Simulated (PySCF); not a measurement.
Species: 2-(ethylthio)butane, C6H14S.
SMILES: `C([C@@H](C)SCC)C`

Computed with PySCF at CAM-B3LYP/def2-SVPD, non-relativistic, on one gas-phase PBE0-D3(BJ)/def2-SVP geometry that isn't relaxed in the solvent. The solvent is an IEF-PCM continuum (Bondi radii, 1.10 Å for H, scaled by 1.2), and excitations are vertical TDDFT with non-equilibrium linear response and a frozen core. The model holds no explicit solvent molecules, cavitation or dispersion.

Gas-phase singlets (H = HOMO, L = LUMO):

```
state  E (eV)  λ (nm)      f           leading configurations
   S1   5.460     227  0.001    H→L+1 53%, H→L 15%, H→L+4 14%
   S2   6.190     200  0.040    H→L 66%, H→L+2 12%, H→L+1 10%
   S3   6.444     192  0.006               H→L+2 77%, H→L 14%
   S4   6.755     184  0.015             H→L+3 76%, H→L+5 15%
   S5   7.086     175  0.006  H→L+5 30%, H→L+9 17%, H→L+3 16%
```

Problem. Give the list for benzene (ε = 2.271), n² = 2.25.

Solution. 
```
state  E (eV)  λ (nm)      f           leading configurations  change by rank (eV)
   S1   5.482     226  0.001    H→L+1 48%, H→L 22%, H→L+4 13%               +0.022
   S2   6.199     200  0.057    H→L 56%, H→L+1 17%, H→L+2 15%               +0.009
   S3   6.530     190  0.010               H→L+2 74%, H→L 15%               +0.086
   S4   6.818     182  0.025             H→L+3 75%, H→L+5 15%               +0.063
   S5   7.185     173  0.012  H→L+5 37%, H→L+9 17%, H→L+3 16%               +0.099
```

Problem. How does the list change in methanol (ε = 32.61)?

Solution. 
```tsv
state	E (eV)	λ (nm)	f	leading configurations	change by rank (eV)
S1	5.545	224	0.001	H→L+1 47%, H→L 26%, H→L+4 10%	+0.085
S2	6.204	200	0.053	H→L 62%, H→L+1 24%	+0.014
S3	6.702	185	0.020	H→L+2 71%, H→L+3 10%	+0.258
S4	6.920	179	0.027	H→L+3 73%, H→L+2 14%, H→L+5 9%	+0.165
S5	7.346	169	0.015	H→L+5 47%, H→L+9 16%, H→L+3 11%	+0.260
```

Problem. The ground-state energy changes by -0.144 eV from gas to methanol. By how much does the total energy of gas-phase S4 change?

Solution. E(S4) = E(S0) + excitation energy, so it changes by -0.144 + 0.165 = +0.021 eV: it isn't lowered at all, while the ground state is. This is the vertical state, with the slow part of the continuum still set for S0.

Problem. How do the frontier levels move from gas to methanol?

Solution. 
```csv
orbital,gas (eV),solvent (eV),change (eV)
LUMO+2,1.66,1.73,+0.07
LUMO+1,1.46,1.53,+0.07
LUMO,1.29,1.36,+0.07
HOMO,-7.56,-7.68,-0.12
HOMO-1,-9.64,-9.66,-0.02
HOMO-2,-10.44,-10.33,+0.11
HOMO-3,-10.87,-10.74,+0.13
```

The HOMO–LUMO gap goes from 8.85 to 9.04 eV. Rows go by rank; for LUMO and LUMO+1 the atom shares or the degeneracy differ between the runs, so the row needn't follow one orbital.

The run took about 2.1 min of CPU time (one thread, shared machine). This is the whole response run at CAM-B3LYP/def2-SVPD in methanol, SCF included.

Conformer computed: `[CH3:1][CH2:2][S:3][C@H:4]([CH3:5])[CH2:6][CH3:7]`: C1–C2–S3–C4 -77°, C2–S3–C4–C5 -82°, S3–C4–C6–C7 -68°.
